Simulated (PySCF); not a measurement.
# A survey of $^{29}$Si NMR shifts

Gas phase, no relativistic terms, one computed conformer, fast rotation and ring inversion assumed for equivalent nuclei. Coordinates at the GFN2-xTB level; GIAO PBE0/pcSseg-1 shieldings; PySCF.

Shieldings were converted by a linear fit to measured shifts: $^{29}$Si: δ = 279.94 − 0.822σ (rms 8.9 ppm, 72 shifts, 25.8 ppm with the 6 outliers that the fit left out vs TMS, solution or neat liquid). Occasional misses reach two or three times the rms, and more in compound classes unlike the fitted ones.

Question: Give the $^{29}$Si shifts of `N[Si@]1(P)CCC2(CC2)[SiH2]1`, `COC[SiH2]N([SiH3])C=O`, `CO[Si@H]1CC(C2CC2)=C1F`, `CC(C)N[SiH2]C#C[SiH2]P`, `C=C(C)C1=C(F)[Si@@H](OC)C1`, `CSC(F)(F)[Si@H]1C[SiH2][SiH2]1`, `C=C(C)[Si@@H]1CC[Si@@H](P)N1`, `C=C(C)[C@@H]1C(=C)[C@@H]1O[SiH2]F`, `C=C/C(=C/[SiH2]OC)[SiH2]Cl`.

Answer: 
```
                                                               compound                                               environment  δ (ppm)
 [NH2:1][Si@:2]1([PH2:3])[CH2:4][CH2:5][C:6]2([CH2:7][CH2:8]2)[SiH2:9]1  Si2: silicon bonded to C, N, P, Si, in a 5-membered ring      3.3
 [NH2:1][Si@:2]1([PH2:3])[CH2:4][CH2:5][C:6]2([CH2:7][CH2:8]2)[SiH2:9]1   Si9: silicon bonded to C, Si, 2 H, in a 5-membered ring    -55.1
                 [CH3:1][O:2][CH2:3][SiH2:4][N:5]([SiH3:6])[CH:7]=[O:8]                          Si4: silicon bonded to C, N, 2 H    -47.0
                 [CH3:1][O:2][CH2:3][SiH2:4][N:5]([SiH3:6])[CH:7]=[O:8]                             Si6: silicon bonded to N, 3 H    -54.7
                                                 CO[Si@H]1CC(C2CC2)=C1F         silicon bonded to 2 C, O, H, in a 4-membered ring    -22.9
         [CH3:1][CH:2]([CH3:3])[NH:4][SiH2:5][C:6]#[C:7][SiH2:8][PH2:9]                          Si5: silicon bonded to C, N, 2 H    -62.7
         [CH3:1][CH:2]([CH3:3])[NH:4][SiH2:5][C:6]#[C:7][SiH2:8][PH2:9]                          Si8: silicon bonded to C, P, 2 H    -70.2
                                             C=C(C)C1=C(F)[Si@@H](OC)C1         silicon bonded to 2 C, O, H, in a 4-membered ring    -21.4
       [CH3:1][S:2][C:3]([F:4])([F:5])[Si@H:6]1[CH2:7][SiH2:8][SiH2:9]1   Si6: silicon bonded to 2 C, Si, H, in a 4-membered ring    -19.1
       [CH3:1][S:2][C:3]([F:4])([F:5])[Si@H:6]1[CH2:7][SiH2:8][SiH2:9]1   Si8: silicon bonded to C, Si, 2 H, in a 4-membered ring    -54.7
       [CH3:1][S:2][C:3]([F:4])([F:5])[Si@H:6]1[CH2:7][SiH2:8][SiH2:9]1    Si9: silicon bonded to 2 Si, 2 H, in a 4-membered ring    -67.7
[CH2:1]=[C:2]([CH3:3])[Si@@H:4]1[CH2:5][CH2:6][Si@@H:7]([PH2:8])[NH:9]1   Si7: silicon bonded to C, N, P, H, in a 5-membered ring     -7.6
[CH2:1]=[C:2]([CH3:3])[Si@@H:4]1[CH2:5][CH2:6][Si@@H:7]([PH2:8])[NH:9]1    Si4: silicon bonded to 2 C, N, H, in a 5-membered ring    -13.6
                                      C=C(C)[C@@H]1C(=C)[C@@H]1O[SiH2]F                               silicon bonded to F, O, 2 H    -40.0
       [CH2:1]=[CH:2]/[C:3](=[CH:4]/[SiH2:5][O:6][CH3:7])[SiH2:8][Cl:9]                         Si8: silicon bonded to C, Cl, 2 H    -32.5
       [CH2:1]=[CH:2]/[C:3](=[CH:4]/[SiH2:5][O:6][CH3:7])[SiH2:8][Cl:9]                          Si5: silicon bonded to C, O, 2 H    -32.8
```

Run times: 9 timed runs behind this (PBE0/pcSseg-1 NMR shielding; inputs of 19 to 23 atoms) took 58 s to 1.9 min of wall time each (median 81 s), on one thread of various Arm Neoverse and Intel Xeon processors. The hosts were shared with other jobs, which can slow a run.
